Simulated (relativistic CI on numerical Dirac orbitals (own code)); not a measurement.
## Db⁶⁰⁺: computed level list

Method of calculation: Dirac-Coulomb-Breit CI, separate exchange-only KLI orbitals for each configuration, a model potential for QED, unscaled Slater integrals (own radial code, finite nucleus).

Configuration list (outside the closed core [Ar] 3d10): 4s2 4p6 4d9, 4s2 4p6 4d8 4f, 4s2 4p5 4d10, 4s2 4p5 4d9 4f, 4s 4p6 4d10, 4s 4p6 4d9 4f, 4s2 4p6 4d8 5s, 4s2 4p6 4d7 4f 5s, 4s2 4p6 4d8 5p, 4s2 4p6 4d8 5d, 4s2 4p5 4d9 5s, 4s2 4p6 4d7 5s2, 4s2 4p6 4d6 4f 5s2, 4s2 4p5 4d7 4f 5s2, 4s 4p6 4d7 4f 5s2. Double excitations out of closed p, d and f shells are left out; levels of such configurations are missing from the list, as are those of other unlisted configurations, and high levels can miss mixing partners.

The lowest level is 4s2 4p6 4d9 2D_5/2, with 100 % of that term; Hund's rules for 4s2 4p6 4d9 give 2D with J = 5/2, in agreement.

```csv
No.,Configuration,Term,J,E (eV),%,Lifetime (s),jj configuration (%)
1,4s2 4p6 4d9,2D,5/2,0.000,100,,4d5/2^5 (100)
2,4s2 4p6 4d9,2D,3/2,109.139,100,9.19e-08,4d3/2^3 4d5/2^6 (100)
3,4s2 4p6 4d8 4f,2F°,5/2,341.409,29,5.21e-10,4d5/2^4 4f5/2 (100)
4,4s2 4p6 4d8 4f,4P°,3/2,343.981,35,5.96e-11,4d5/2^4 4f5/2 (98)
5,4s2 4p6 4d8 4f,4F°,7/2,345.149,38,2.15e-10,4d5/2^4 4f5/2 (96)
6,4s2 4p6 4d8 4f,2I°,13/2,348.025,45,,4d5/2^4 4f5/2 (100)
7,4s2 4p6 4d8 4f,4G°,9/2,350.007,33,3.82e-04,4d5/2^4 4f5/2 (99)
8,4s2 4p6 4d8 4f,2F°,5/2,350.755,38,2.74e-09,4d5/2^4 4f5/2 (96)
9,4s2 4p6 4d8 4f,4H°,11/2,352.256,36,2.65e-03,4d5/2^4 4f5/2 (99)
10,4s2 4p6 4d8 4f,2G°,7/2,355.942,34,1.35e-08,4d5/2^4 4f5/2 (98)
11,4s2 4p6 4d8 4f,2D°,3/2,357.013,48,3.91e-09,4d5/2^4 4f5/2 (98)
12,4s2 4p6 4d8 4f,2H°,9/2,360.067,37,3.68e-04,4d5/2^4 4f5/2 (99)
13,4s2 4p6 4d8 4f,2P°,1/2,361.036,50,6.64e-08,4d5/2^4 4f5/2 (100)
14,4s2 4p6 4d8 4f,2F°,5/2,372.466,53,1.15e-08,4d5/2^4 4f5/2 (97)
15,4s2 4p6 4d8 4f,4I°,15/2,377.924,82,5.89e-06,4d5/2^4 4f7/2 (100)
16,4s2 4p6 4d8 4f,2P°,1/2,378.701,47,1.78e-09,4d5/2^4 4f7/2 (100)
17,4s2 4p6 4d8 4f,2G°,9/2,379.428,53,1.64e-06,4d5/2^4 4f7/2 (99)
18,4s2 4p6 4d8 4f,4H°,13/2,381.836,68,5.42e-06,4d5/2^4 4f7/2 (100)
19,4s2 4p6 4d8 4f,2F°,7/2,385.128,50,1.70e-09,4d5/2^4 4f7/2 (98)
20,4s2 4p6 4d8 4f,2H°,11/2,385.623,47,3.89e-06,4d5/2^4 4f7/2 (99)
21,4s2 4p6 4d8 4f,2P°,3/2,386.874,36,1.24e-11,4d5/2^4 4f7/2 (80)
22,4s2 4p6 4d8 4f,2G°,9/2,392.177,46,3.29e-06,4d5/2^4 4f7/2 (99)
23,4s2 4p6 4d8 4f,2D°,5/2,395.645,48,5.22e-10,4d5/2^4 4f7/2 (96)
24,4s2 4p6 4d8 4f,4G°,11/2,395.972,50,3.09e-06,4d5/2^4 4f7/2 (100)
25,4s2 4p6 4d8 4f,2D°,3/2,399.422,38,8.75e-12,4d5/2^4 4f7/2 (97)
26,4s2 4p6 4d8 4f,2F°,7/2,407.589,52,2.13e-10,4d5/2^4 4f7/2 (99)
27,4s2 4p6 4d8 4f,2F°,7/2,408.423,25,8.29e-13,4d5/2^4 4f7/2 (77)
28,4s2 4p6 4d8 4f,2F°,5/2,408.497,26,8.09e-13,4d5/2^4 4f7/2 (80)
29,4s2 4p5 4d10,2P°,3/2,422.700,58,1.27e-12,4p3/2^3 (58)
30,4s2 4p6 4d8 4f,4F°,3/2,447.065,75,2.67e-10,4d3/2^3 4d5/2^5 4f5/2 (98)
31,4s2 4p6 4d8 4f,4D°,1/2,451.756,43,1.73e-10,4d3/2^3 4d5/2^5 4f5/2 (98)
32,4s2 4p6 4d8 4f,4G°,5/2,452.474,36,8.15e-11,4d3/2^3 4d5/2^5 4f5/2 (96)
33,4s2 4p6 4d8 4f,4I°,11/2,454.742,61,7.16e-08,4d3/2^3 4d5/2^5 4f5/2 (100)
34,4s2 4p6 4d8 4f,4D°,3/2,455.920,32,7.36e-11,4d3/2^3 4d5/2^5 4f5/2 (97)
35,4s2 4p6 4d8 4f,4H°,9/2,455.998,48,7.21e-08,4d3/2^3 4d5/2^5 4f5/2 (99)
36,4s2 4p6 4d8 4f,4H°,7/2,456.812,36,8.33e-11,4d3/2^3 4d5/2^5 4f5/2 (99)
37,4s2 4p6 4d8 4f,2K°,13/2,458.526,77,2.83e-07,4d3/2^3 4d5/2^5 4f5/2 (100)
38,4s2 4p6 4d8 4f,2G°,9/2,461.364,31,1.35e-07,4d3/2^3 4d5/2^5 4f5/2 (99)
39,4s2 4p6 4d8 4f,2D°,5/2,462.744,32,3.44e-09,4d3/2^3 4d5/2^5 4f5/2 (98)
40,4s2 4p6 4d8 4f,4D°,1/2,465.409,59,5.57e-09,4d3/2^3 4d5/2^5 4f5/2 (96)
41,4s2 4p6 4d8 4f,2F°,7/2,465.720,43,3.85e-11,4d3/2^3 4d5/2^5 4f5/2 (98)
42,4s2 4p6 4d8 4f,4D°,3/2,470.663,50,6.73e-11,4d3/2^3 4d5/2^5 4f5/2 (97)
43,4s2 4p6 4d8 4f,4G°,5/2,472.348,35,4.36e-11,4d3/2^3 4d5/2^5 4f5/2 (97)
44,4s2 4p6 4d8 4f,2I°,11/2,472.819,68,2.33e-07,4d3/2^3 4d5/2^5 4f5/2 (99)
45,4s2 4p6 4d8 4f,4G°,7/2,473.520,48,6.17e-11,4d3/2^3 4d5/2^5 4f5/2 (99)
```

Energies count from the lowest computed level; ° marks odd parity; lifetimes are radiative, by E1, M1, E2, M2, E3 decay to levels of this space only; some are left blank where a channel outside the calculation adds to the decay or the decay crosses a small, uncertain gap. Filled j subshells are mostly left out of the jj labels.

The mean weight of the leading LS term, summed over parents, in these 45 levels is 48 %, and that of the leading jj configuration (from the same eigenvectors) 96 %, so jj coupling describes them better and the LS labels are nominal.

At this charge energies of transitions that change n are usually good to better than 1 %, and those within a shell (Δn = 0) to a few per cent.

LS names give the leading component of a level, which can be under half, so a name can repeat, a term be missing and a line seem to break the LS rules.

The calculation behind this needed 1.4 s of wall time on one thread of Intel Xeon 6975P-C (Granite Rapids). The host was shared with other jobs, which can slow a run.
